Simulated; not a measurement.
Results at the PBE0-D4/def2-TZVP geometry: HOMO energy (ωB97M-V/def2-TZVPP) -8.66 eV; HOMO energy (PBE0/def2-TZVPP) -6.50 eV; LUMO energy (PBE/def2-TZVPP) -0.95 eV.

Each molecule was computed in one conformer, which needn't be the lowest.

**Question.** Which molecule gave them?
A. `C/C=C(\F)SC`
B. `C=CC(C)(F)S`
C. `CC(=S)C(C)F`
D. `NC1NC[SiH2]1`

**Answer.** A. The others give `CC(=S)C(C)F`: -8.81, -6.58, -3.07; `NC1NC[SiH2]1`: -8.29, -6.02, -0.64; `C=CC(C)(F)S`: -9.47, -7.24, -1.33.

Wall time of a run on species here: PBE0-D4/def2-TZVP vibrational analysis, 3.9 min. It ran on 4 threads (processor not recorded). Development build of the program.
